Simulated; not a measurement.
The numbers below are computed, except where a source is named.
Q: The mean radii <r> (bohr) of the occupied orbitals of an atom or ion are listed with their occupations. Level of theory: Dirac Kohn-Sham, exchange-only PBE, spin-unpolarised, spherical densities, finite nucleus; Fermi nuclear charge, rms radius of each element as measured or else 0.836 A^(1/3) + 0.57 fm (a radial shooting solver on a logarithmic mesh with Libxc functionals).

orbital  occ.      <r>
1s1/2       2  0.01143
2s1/2       2  0.04704
2p1/2       2  0.03733
2p3/2       4  0.04918
3s1/2       2   0.1234
3p1/2       2   0.1149
3p3/2       4   0.1361
3d3/2       4   0.1165
3d5/2       6   0.1225
4s1/2       2   0.2656
4p1/2       2   0.2620
4p3/2       4   0.3018
4d3/2       4   0.2947
4d5/2       6   0.3059
4f5/2       6   0.2873
4f7/2       8   0.2926
5s1/2       2   0.5361
5p1/2       2   0.5500
5p3/2       4   0.6329
5d3/2       4   0.6865
5d5/2       6   0.7142
6s1/2       1    1.168
6p1/2       2    1.287
6p3/2       4    1.551
5f5/2       6   0.9585
5f7/2       8   0.9890
7s1/2       1    2.961
6d3/2       1    2.273

Name the element and its charge. Open shells, if any, fill j = l - 1/2 first.

A: Z = 103, lawrencium, charge +2: Lr2+ in [Xe] 4f14 5d10 5f14 6s1 6p6 7s1 6d1. The 1s radius gives Z: for a bare nucleus <r> = (2 gamma + 1)/(2Z) with gamma = sqrt(1 - (Z/c)^2), 0.01126 bohr for Z = 103, and screening makes it slightly larger (0.01143 here). The occupations add up to 101, and the charge is Z minus that.

Run time: the run behind this took 0.3 s on one thread (processor not recorded).
